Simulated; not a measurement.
System: 3,3-dichloroprop-2-enylsilane, C3H6Cl2Si, net charge 0, singlet state. 
Geometry from a B3LYP-D3(BJ)/def2-TZVP optimisation:
```xyz
12

Si     2.6699    -0.0707     0.7293
C      1.5428    -0.6103    -0.6976
C      0.3939     0.3238    -0.8611
C     -0.8158     0.1741    -0.3326
Cl    -2.0784     1.3425    -0.5455
Cl    -1.2689    -1.1973     0.6261
H      3.1673     1.3017     0.4749
H      1.9080    -0.0827     1.9971
H      3.8259    -0.9933     0.8334
H      2.1392    -0.6342    -1.6127
H      1.2022    -1.6270    -0.4965
H      0.5602     1.2312    -1.4291
```
Charge 0, spin multiplicity 1.

Quantity: vertical triplet-singlet gap (E(triplet) - E(singlet); each state is the SCF solution reached for its spin), in kcal/mol. Cores are frozen in the correlated levels unless marked. UHF or UKS for open shells. Spin-orbit coupling is left out. Non-relativistic. Basis-set limits of correlation are two-point, X^-3; Hartree-Fock from the larger set.

```json
[
 {"level": "HF/aug-cc-pV(D+d)Z", "program": "unnamed code", "vertical triplet-singlet gap (kcal/mol)": "74.8"},
 {"level": "HF/aug-cc-pV(T+d)Z", "program": "unnamed code", "vertical triplet-singlet gap (kcal/mol)": "74.3"},
 {"level": "BHLYP/def2-TZVPD", "program": "unnamed code", "vertical triplet-singlet gap (kcal/mol)": "87.1"},
 {"level": "wB97M-V/def2-TZVPD", "program": "unnamed code", "vertical triplet-singlet gap (kcal/mol)": "93.7"},
 {"level": "B2PLYP/def2-TZVPD", "program": "unnamed code", "vertical triplet-singlet gap (kcal/mol)": "92.6"},
 {"level": "MP2/aug-cc-pV(D+d)Z", "program": "unnamed code", "vertical triplet-singlet gap (kcal/mol)": "102.2"},
 {"level": "RI-MP2/CBS(aug-cc-pV(T+d)Z,aug-cc-pV(Q+d)Z)", "program": "unnamed code", "vertical triplet-singlet gap (kcal/mol)": "103.1"},
 {"level": "CCSD/aug-cc-pV(D+d)Z", "program": "unnamed code", "vertical triplet-singlet gap (kcal/mol)": "93.7"},
 {"level": "CCSD(T)/aug-cc-pV(D+d)Z", "program": "unnamed code", "vertical triplet-singlet gap (kcal/mol)": "95.7"}
]
```
